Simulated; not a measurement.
Results of a calculation; reference values are marked as such.
Species: neutral moscovium. Configuration: [Rn] 5f14 6d10 7s2 7p3 (a chosen configuration; the ground configuration is not known). Code: a radial shooting solver on a logarithmic mesh with Libxc functionals. Model: Dirac Kohn-Sham, PBE, spin-unpolarised, spherical densities, point nucleus; open shells fill j = l - 1/2 first.

Unscreened Slater integrals over Kohn-Sham orbitals (eV). Large and small components are both included.

| integral | value |
|---|---|
| F0(7p3/2,7p3/2) | 6.4046 |
| F2(7p3/2,7p3/2) | 3.3320 |
| F0(7p3/2,7p1/2) | 7.4977 |
| G2(7p3/2,7p1/2) | 3.0475 |
| F0(7p3/2,7s1/2) | 7.8646 |
| G1(7p3/2,7s1/2) | 2.7812 |
| F0(7p3/2,6d5/2) | 8.1558 |
| F2(7p3/2,6d5/2) | 2.3499 |
| G1(7p3/2,6d5/2) | 0.92062 |
| G3(7p3/2,6d5/2) | 0.73804 |
| F0(7p1/2,7p1/2) | 9.6316 |
| F0(7p1/2,7s1/2) | 10.554 |
| G1(7p1/2,7s1/2) | 6.9112 |
| F0(7p1/2,6d5/2) | 11.444 |
| G3(7p1/2,6d5/2) | 2.5892 |
| F0(7s1/2,7s1/2) | 11.855 |
| F0(7s1/2,6d5/2) | 13.295 |
| G2(7s1/2,6d5/2) | 4.8164 |
| F0(6d5/2,6d5/2) | 16.036 |
| F2(6d5/2,6d5/2) | 8.5493 |
| F4(6d5/2,6d5/2) | 5.7555 |

Timing: the run behind this took 0.24 s of wall time on one thread of Arm Neoverse V2. The host was shared, so the time is rough.
